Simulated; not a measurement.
The numbers below are computed, except where a source is named.
Species: Tc3+. Configuration: [Ar] 3d10 4s2 4p5 4d5 (not the ground configuration). Level of theory: scalar-relativistic Kohn-Sham, revPBE, spin-unpolarised, spherical densities, finite nucleus; Fermi nuclear charge, rms radius 4.4112 fm (a radial shooting solver on a logarithmic mesh with Libxc functionals).

Local quantities along the radius. ELF = 1/(1 + alpha^2) is the electron localisation function; alpha = (tau - tau_W)/tau_unif compares the Pauli kinetic energy density with that of the uniform gas; -r V(r) is the screened charge that the Kohn-Sham potential presents (atomic units); r v_xc is r times the local exchange-correlation potential (hartree bohr). tau is taken from the large components.

| r (bohr) | ELF | alpha | -r V(r) | r v_xc |
|---|---|---|---|---|
| 0.001745 | 1.000 | 0.02178 | 42.70 | -0.1113 |
| 0.002272 | 1.000 | 0.02244 | 42.59 | -0.1280 |
| 0.002958 | 0.999 | 0.02377 | 42.45 | -0.1499 |
| 0.003883 | 0.999 | 0.02611 | 42.26 | -0.1785 |
| 0.005056 | 0.999 | 0.02976 | 42.02 | -0.2128 |
| 0.006584 | 0.999 | 0.03562 | 41.71 | -0.2538 |
| 0.008573 | 0.998 | 0.04527 | 41.32 | -0.3012 |
| 0.01125 | 0.996 | 0.06273 | 40.80 | -0.3553 |
| 0.01465 | 0.991 | 0.09475 | 40.15 | -0.4096 |
| 0.01908 | 0.975 | 0.1603 | 39.35 | -0.4604 |
| 0.02484 | 0.914 | 0.3066 | 38.35 | -0.5006 |
| 0.03235 | 0.711 | 0.6377 | 37.14 | -0.5242 |
| 0.04246 | 0.397 | 1.231 | 35.62 | -0.5336 |
| 0.05529 | 0.314 | 1.479 | 33.87 | -0.5647 |
| 0.072 | 0.498 | 1.003 | 31.88 | -0.6845 |
| 0.09375 | 0.726 | 0.6144 | 29.60 | -0.8207 |
| 0.1231 | 0.750 | 0.5769 | 26.93 | -0.8925 |
| 0.1602 | 0.498 | 1.004 | 24.07 | -0.8710 |
| 0.2086 | 0.288 | 1.572 | 21.01 | -0.8455 |
| 0.2717 | 0.526 | 0.9500 | 17.98 | -1.036 |
| 0.3566 | 0.764 | 0.5555 | 14.91 | -1.195 |
| 0.4643 | 0.709 | 0.6414 | 12.20 | -1.149 |
| 0.6046 | 0.290 | 1.563 | 9.818 | -0.9297 |
| 0.7873 | 0.256 | 1.706 | 7.874 | -0.8968 |
| 1.033 | 0.687 | 0.6747 | 6.328 | -1.100 |
| 1.346 | 0.676 | 0.6923 | 5.091 | -1.090 |
| 1.752 | 0.405 | 1.212 | 4.246 | -0.9040 |
| 2.282 | 0.128 | 2.611 | 3.724 | -0.6395 |
| 2.995 | 0.022 | 6.678 | 3.497 | -0.4836 |
| 3.9 | 0.002 | 22.66 | 3.406 | -0.4047 |
| 5.078 | 0.000 | 136.3 | 3.191 | -0.1907 |

On this mesh the ELF has minima near r = 0.055, 0.21, 0.69 bohr, which separate the shells, and maxima near 0.11 (0.77), 0.41 (0.77), 1.2 (0.73).

Cost: the calculation behind this took 0.11 s of wall time on one thread (processor not recorded).
